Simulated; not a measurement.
Polarisability of neutral berkelium, [Rn] 5f9 7s2, at imaginary frequency. All-electron calculation, scalar-relativistic Kohn-Sham, exchange-only LDA, spin-unpolarised, spherical densities, finite nucleus; Fermi nuclear charge, rms radius 5.82 fm (estimated from 0.836 A^(1/3) + 0.57 fm). Program: a radial shooting solver on a logarithmic mesh with Libxc functionals. Response by self-consistent Sternheimer equations with the Hartree and adiabatic exchange-only LDA kernel, the relativistic mass of each level held fixed and spin-orbit coupling left out.

w (hartree)  alpha1(iw) (bohr^3)
0.00266                    135.4
0.0143                     133.9
0.0360                     126.0
0.0697                     106.6
0.118                      78.06
0.186                      50.97
0.280                      31.69
0.413                      19.83
0.605                      12.76
0.892                      8.307
1.35                       5.229
2.12                       3.007
3.59                       1.478
6.94                      0.5506
17.5                      0.1210

Static values: alpha1 = 135.4 bohr^3 (20.07 angstrom^3; uncoupled 269.6). C6 = 2040, triple-dipole C9 = 194300 atomic units. One-pole (London) frequency 4 C6 / (3 alpha1^2) = 0.148 hartree, against 0.092 for minus the highest occupied eigenvalue. Recommended static value: 125 bohr^3 (Schwerdtfeger and Nagle, 2023 table).

Beside tabulated values, note that spin-unpolarised runs miss the spin-polarisation part of the exchange energy of open shells.

Cost: the run behind this needed 2 s of wall time on one thread (processor not recorded).
